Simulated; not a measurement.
Isolated molecules relaxed with PBE0-D4/def2-TZVP; ΔE leaves out vibrations. CCSD(T)/CBS is the MP2 limit (def2-TZVPP, def2-QZVPP) plus CCSD(T) − MP2 in def2-TZVPP, frozen cores. This one scheme is used for every species. DFT in def2-TZVPP. HSE06 is defined as in plane-wave codes. One conformer a species, not always the lowest.

`N=[CH][AlH][OH]` + H–F → `N=[CH][AlH][F]` + H₂O  (ligand exchange at the Al–O bond)

`N=[CH][AlH][OH]`:

Cartesian coordinates in Å:
```
N -1.262 -1.448 -0.342
C -0.639 -0.556 -1.006
Al 0.580 0.726 -0.131
O 0.625 0.428 1.537
H -1.036 -1.387 0.655
H -0.838 -0.567 -2.087
H 1.427 1.886 -0.799
H 1.143 0.917 2.173
```

H–F:

```xyz
2

F    -0.122   -0.442    0.042
H     0.122    0.442   -0.042
```

`N=[CH][AlH][F]`:

Cartesian coordinates in Å:
```
N 0.517 -0.507 1.569
C -0.449 -0.150 0.818
Al -0.189 0.322 -1.079
F 1.395 0.194 -1.529
H 1.405 -0.509 1.060
H -1.430 -0.129 1.312
H -1.249 0.779 -2.151
```

H₂O:

Z-matrix (Å, degrees):
```
O
H 1 0.960
H 1 0.960 2 105.1
```

| level | ΔE (kJ/mol) | difference from CCSD(T)/CBS |
| --- | --- | --- |
| revPBE-D4 | -44.7 | 2.0 |
| BLYP-D4 | -47.4 | -0.7 |
| r2SCAN-D4 | -46.9 | -0.2 |
| B97M-V | -49.6 | -2.9 |
| r2SCAN0-D4 | -46.0 | 0.7 |
| HSE06-D4 | -44.8 | 1.9 |
| CAM-B3LYP-D4 | -47.5 | -0.8 |
| B2PLYP | -47.7 | -1.0 |
| PBE | -46.9 | -0.2 |
| BHLYP | -49.8 | -3.1 |
| LC-ωPBE | -47.6 | -0.9 |
| RPA@PBE/def2-TZVPP | -45.6 | 1.1 |
| CCSD(T)/def2-SVP | -49.0 | -2.3 |
| CCSD/def2-TZVPP | -45.9 | 0.8 |
| MP2/def2-QZVPP | -45.2 | 1.5 |
| HF/CBS(def2) | -53.9 | -7.2 |
| CCSD(T)/CBS | -46.7 | 0 |

(1) What do rigid-rotor, harmonic-oscillator terms from PBE0-D4/def2-TZVP frequencies (298.15 K, 1 bar) make of the CCSD(T)/CBS value? (Estimate.)

Largest T1 diagnostic among the species: 0.013.

Answers

(1) The calculation gave: ΔZPE = +2.0 kJ/mol, ΔH = -44.8 kJ/mol, ΔS = 9 J/(mol·K), ΔG = -47.5 kJ/mol.

Leaving LDA and LC-ωPBE aside and taking each functional with its dispersion term where it has one, the values spread over 4.9 kJ/mol, from B97M-V to revPBE-D4. LDA lies +6.3 kJ/mol from PBE without D4. In def2-TZVPP, CCSD(T) changes the Hartree–Fock value by +7.0 kJ/mol (the triples alone add +1.1 kJ/mol) and MP2 changes it by +8.4 kJ/mol.

CCSD(T)/CBS has its own doubt, a few kJ/mol and more with outer-core shells, so smaller differences from it don't rank the levels.

Wall times of runs on species here (2 to 8 atoms): CCSD(T)/def2-SVP single point (4 runs), 0.15 to 6.5 s each; CCSD(T)/def2-QZVPP single point (2 runs), 0.75 to 1.4 s each; CAM-B3LYP-D4/def2-TZVPP single point (4 runs), 0.2 to 6 s each; r2SCAN-D4/def2-TZVPP single point (4 runs), 0.45 to 6 s each; PBE0-D4/def2-TZVP relaxation (4 runs), 0.76 to 35 s each; PBE0-D4/def2-TZVP vibrational analysis (4 runs), 0.8 s to 2.8 min each. They ran on 2 threads of Arm Neoverse V2 or Intel Xeon at 2.5 GHz (where recorded). Some hosts were shared with other jobs. The program was a development build.
